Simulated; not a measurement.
All-electron atom: Rg I in [Hg] 5f14 6p4 6d10 7s1 7p2 (a chosen configuration; the ground configuration is not known). Method: Dirac Kohn-Sham, B86b exchange with PBE correlation, spin-unpolarised, spherical densities, finite nucleus; open shells fill j = l - 1/2 first; Fermi nuclear charge, rms radius 6.05 fm (estimated from 0.836 A^(1/3) + 0.57 fm); computed with a radial shooting solver on a logarithmic mesh with Libxc functionals.

X-ray form factor f0, the Fourier transform of the density (f0(0) = 111):

| sin(theta)/lambda (1/angstrom) | f0 (electrons) |
|---|---|
| 0.05 | 109.451 |
| 0.1 | 105.463 |
| 0.15 | 100.285 |
| 0.2 | 94.840 |
| 0.25 | 89.581 |
| 0.3 | 84.668 |
| 0.4 | 75.936 |
| 0.5 | 68.457 |
| 0.6 | 62.007 |
| 0.8 | 51.696 |
| 1 | 44.178 |
| 1.25 | 37.465 |
| 1.5 | 32.448 |
| 2 | 24.645 |

Run time: the run behind this needed 0.32 s (wall time) on one thread (processor not recorded).
